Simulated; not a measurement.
`C[N](C)[Ga]([NH2])[OH]`. The species carries charge 0 and has multiplicity 1. The geometry is a stationary point of PBE0-D4/def2-TZVP. It is one conformer, not always the lowest.

```xyz
15

C     0.570    1.622    0.089
N    -0.238    0.464   -0.187
C    -1.427    0.765   -0.935
Ga    0.228   -1.210    0.348
N     1.762   -1.558    1.256
O    -0.866   -2.602    0.093
H     1.444    1.357    0.689
H     0.007    2.382    0.652
H     0.930    2.103   -0.833
H    -1.194    1.228   -1.906
H    -2.086    1.461   -0.394
H    -2.004   -0.141   -1.140
H     2.032   -2.521    1.379
H     2.574   -0.975    1.136
H    -1.732   -2.374   -0.248
```

Problem. What is the dipole moment at ωB97M-V/def2-TZVPP? (An estimate is asked.)

Solution. Computed: 1.69 D, with components (0.31, 1.46, -0.80) D in this frame, pointing from negative to positive charge.

Problem. And with PBE, r2SCAN, B3LYP? (Best estimate.)

Solution. The program gave: PBE 1.59 D, r2SCAN 1.66 D, B3LYP 1.70 D.

Problem. Give the Mulliken charges with ωB97M-V, B3LYP, PBE in def2-TZVPP. (Estimate.)

Solution. The program gave:
```
atom  ωB97M-V  B3LYP    PBE
  C1    -0.23  -0.17  -0.18
  N2    -0.25  -0.22  -0.14
  C3    -0.21  -0.16  -0.16
 Ga4     0.51   0.48   0.35
  N5    -0.36  -0.39  -0.38
  O6    -0.42  -0.43  -0.39
  H7     0.09   0.08   0.08
  H8     0.11   0.08   0.08
  H9     0.11   0.08   0.08
 H10     0.11   0.08   0.08
 H11     0.11   0.08   0.08
 H12     0.08   0.06   0.06
 H13     0.11   0.14   0.15
 H14     0.10   0.12   0.13
 H15     0.16   0.16   0.17
```

B3LYP here is the variant with VWN-RPA as its local correlation; programs differ in this.

Wall times of runs on this molecule (15 atoms): PBE0-D4/def2-TZVPP single point, 2.6 s; wB97M-V/def2-TZVPP single point, 4.6 s; PBE0-D4/def2-TZVP relaxation, 23 s. They ran on one NVIDIA H100 GPU, with 2 threads of AMD EPYC 7R13. The hosts and some GPUs were shared, and the program was a development build.
